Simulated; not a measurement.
Start from `CO[Si](O)(O)O` and change one atom or group to get `[CH3][In]([F])[O][Si](O)(O)O`.

PBE0-D4/def2-TZVP geometries, multiplicity 1. Each molecule was computed in one conformer, which needn't be the lowest. `[CH3][In]([F])[O][Si](O)(O)O` holds a close contact that its SMILES doesn't draw: O···In 2.38 Å.

Elements past krypton have def2 core potentials.

```csv
property,`CO[Si](O)(O)O`
HOMO–LUMO gap (ωB97M-V/def2-TZVPP) / eV,12.59
HOMO energy (PBE/def2-TZVPP) / eV,-6.64
HOMO energy (B3LYP/def2-TZVPP) / eV,-8.05
size of the dipole moment (B3LYP/def2-TZVPP) / D,0.24
LUMO energy (PBE0/def2-TZVPP) / eV,0.43
LUMO energy (PBE/def2-TZVPP) / eV,-0.46
```

Problem. What does the change do to each property? (Best estimate.)

Solution. The calculation gave: 
```
                                        property  `[CH3][In]([F])[O][Si](O)(O)O`  shift
         HOMO–LUMO gap (ωB97M-V/def2-TZVPP) / eV                           11.58  -1.01
               HOMO energy (PBE/def2-TZVPP) / eV                           -6.86  -0.22
             HOMO energy (B3LYP/def2-TZVPP) / eV                           -8.24  -0.19
size of the dipole moment (B3LYP/def2-TZVPP) / D                            2.79   2.55
              LUMO energy (PBE0/def2-TZVPP) / eV                           -0.99  -1.42
               LUMO energy (PBE/def2-TZVPP) / eV                           -1.89  -1.43
```

With PBE0 the HOMO falls by 0.23 eV and the LUMO falls by 1.42 eV, so the gap narrows by about 1.19 eV. PBE moves the HOMO by -0.22 eV and ωB97M-V by -0.20 eV. The zero-point energy changes by 1.1 kJ/mol with +6 modes. Dipoles are sizes alone; their direction can turn.

B3LYP here is the variant with VWN-RPA as its local correlation; programs differ in this.

Positive LUMOs are unbound, so they and the gaps depend on the basis.

Wall times of runs on species here (12 to 14 atoms): PBE0-D4/def2-TZVPP single point (2 runs), 3.4 to 10 s each on 2 to 4 threads, plus one NVIDIA H100 GPU for one of the runs; PBE0-D4/def2-TZVP vibrational analysis (2 runs), 2.3 to 3.2 min each on 2 to 4 threads, plus one NVIDIA H100 GPU for one of the runs. They ran on AMD EPYC 7R13 or Arm Neoverse V2. The hosts and some GPUs were shared, so the times are rough. The program was a development build.
